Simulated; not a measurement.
Results at the PBE0-D4/def2-TZVP geometry: HOMO energy (PBE0/def2-TZVPP) -7.46 eV; HOMO–LUMO gap (B3LYP/def2-TZVPP) 6.15 eV; HOMO–LUMO gap (PBE/def2-TZVPP) 4.25 eV.

Each molecule was computed in one conformer, which needn't be the lowest.

(1) Which molecule gave them?
A. `OC[SiH2][TeH]`
B. `Cl[SiH]1CO1`
C. `O=CSB[SiH3]`
D. `N[SiH2]CBS`

Results:

(1) D. The others give `O=CSB[SiH3]`: -7.98, 5.18, 3.24; `Cl[SiH]1CO1`: -7.89, 7.11, 5.41; `OC[SiH2][TeH]`: -6.46, 5.43, 4.04.

B3LYP here is the variant with VWN-RPA as its local correlation; programs differ in this.

Wall-clock time of a run on species here: PBE0-D4/def2-TZVP vibrational analysis, 99 s. It ran on 2 threads of Arm Neoverse V1. Shared host; development build.
